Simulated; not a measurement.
`[SiH3]NCS` + `CO[AsH2]` → `CO[AsH][SiH3]` + `NCS`  (ligand exchange at the Si–N bond)

Isolated molecules relaxed with PBE0-D4/def2-TZVP; ΔE leaves out vibrations. CCSD(T)/CBS adds triple-zeta CCSD(T) − MP2 to the extrapolated MP2 energy (def2 sets, frozen cores). DFT in def2-TZVPP. B3LYP here is the variant with VWN-RPA as its local correlation; programs differ in this. For As outer-core shells are correlated without core-valence functions, which leaves a few kJ/mol of doubt a bond. Scalar relativity is left out up to krypton. One conformer a species, not always the lowest.

```csv
level,ΔE (kcal/mol)
PBE-D4,5.3
r2SCAN-D4,7.4
B3LYP-D4,8.5
ωB97X-V,8.4
PBE,4.9
CCSD/def2-TZVPP,8.8
HF/def2-QZVPP,11.1
HF/CBS(def2),11.1
```

(1) What does CCSD(T)/CBS give? (An estimate is asked.)

Largest T1 diagnostic among the species: 0.012.

## Answers

(1) The program gave: +7.9 kcal/mol. The listed levels differ from it by -2.6, -0.5, 0.6, 0.5, -3.0, 0.9, 3.2, 3.2 kcal/mol.

In def2-TZVPP, CCSD(T) changes the Hartree–Fock value by −2.3 kcal/mol (the triples alone add −0.3 kcal/mol) and MP2 changes it by −1.7 kcal/mol. From PBE to PBE0 (25 % exact exchange), in def2-TZVPP and without D4, ΔE moves by +0.9 kcal/mol.

CCSD(T)/CBS has its own doubt, a few kJ/mol and more with outer-core shells, so smaller differences from it don't rank the levels.

Wall times of runs on species here (8 to 11 atoms): PBE-D4/def2-TZVPP single point (4 runs), 1.6 to 5.5 s each on 2 to 4 threads; PBE0-D4/def2-TZVP vibrational analysis (3 runs), 53 s to 13 min each on 2 threads. The processor was Arm Neoverse V2 (where recorded). Some hosts were shared, and the program was a development build.
